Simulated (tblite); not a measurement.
Compound: C5H12BP.
SMILES with atom numbers: `[BH3-:1][P@H+:2]([C:3]#[C:4][CH3:5])[CH2:6][CH3:7]` (hydrogens: H8, H9, H10 on B1; H11 on P2; H12, H13, H14 on C5; H15, H16 on C6; H17, H18, H19 on C7)
Bond orders are those of one Lewis drawing.

Computed with GFN2-xTB (tblite), gas phase: L-BFGS steps from a force-field or distance-geometry start until the largest atomic force falls under 0.01 eV/Å.

At the end of the run (lengths in Å): B1–P2 1.916, P2–C6 1.842, C4–C5 1.443, P2–H11 1.397, C6–H16 1.094, C7–H19 1.089, C7–H18 1.088, C3–P2–C6 102.5°, P2–C6–C7 114.0°, P2–C3–C4 173.5°, B1–P2–C3 118.2°, B1–P2–C6–C7 -176°, H15–C6–P2–B1 61°, H8–B1–P2–C3 62°.

Problem. These geometries were met on the way; a selection of coordinates is given. Order them by energy above the end point, lowest first.
A. B1–P2 1.862, P2–C6 1.857, C4–C5 1.452, P2–H11 1.422, C6–H16 1.083, C7–H19 1.085, C7–H18 1.082, C3–P2–C6 110.1°, P2–C6–C7 109.4°, P2–C3–C4 176.8°, B1–P2–C3 115.7°, B1–P2–C6–C7 -159°, H15–C6–P2–B1 73°, H8–B1–P2–C3 47°
B. B1–P2 1.906, P2–C6 1.837, C4–C5 1.448, P2–H11 1.390, C6–H16 1.093, C7–H19 1.090, C7–H18 1.091, C3–P2–C6 107.8°, P2–C6–C7 112.8°, P2–C3–C4 168.6°, B1–P2–C3 121.1°, B1–P2–C6–C7 -157°, H15–C6–P2–B1 76°, H8–B1–P2–C3 50°
C. B1–P2 1.916, P2–C6 1.843, C4–C5 1.442, P2–H11 1.393, C6–H16 1.098, C7–H19 1.089, C7–H18 1.086, C3–P2–C6 106.5°, P2–C6–C7 112.9°, P2–C3–C4 168.0°, B1–P2–C3 121.0°, B1–P2–C6–C7 -158°, H15–C6–P2–B1 77°, H8–B1–P2–C3 50°
D. B1–P2 1.881, P2–C6 1.801, C4–C5 1.483, P2–H11 1.436, C6–H16 1.127, C7–H19 1.121, C7–H18 1.116, C3–P2–C6 111.6°, P2–C6–C7 107.9°, P2–C3–C4 179.4°, B1–P2–C3 112.4°, B1–P2–C6–C7 -159°, H15–C6–P2–B1 72°, H8–B1–P2–C3 48°
E. B1–P2 1.884, P2–C6 1.856, C4–C5 1.449, P2–H11 1.406, C6–H16 1.099, C7–H19 1.082, C7–H18 1.082, C3–P2–C6 108.3°, P2–C6–C7 111.6°, P2–C3–C4 172.3°, B1–P2–C3 119.1°, B1–P2–C6–C7 -158°, H15–C6–P2–B1 74°, H8–B1–P2–C3 48°

Solution. C (0.061 eV), B (0.102 eV), E (0.167 eV), A (0.318 eV), D (0.585 eV).

| step | E above end (eV) | rms distance from the end, all atoms (Å) | largest force (eV/Å) | rms shift of all bonds from the end (Å) |
| --- | --- | --- | --- | --- |
| 12 | 0.061 | 0.274 | 0.246 | 0.002 |
| 7 | 0.102 | 0.285 | 0.329 | 0.004 |
| 4 | 0.167 | 0.290 | 1.276 | 0.012 |
| 2 | 0.318 | 0.297 | 0.850 | 0.016 |
| 0 | 0.585 | 0.301 | 2.775 | 0.025 |

Rows stand in the order of the answer.
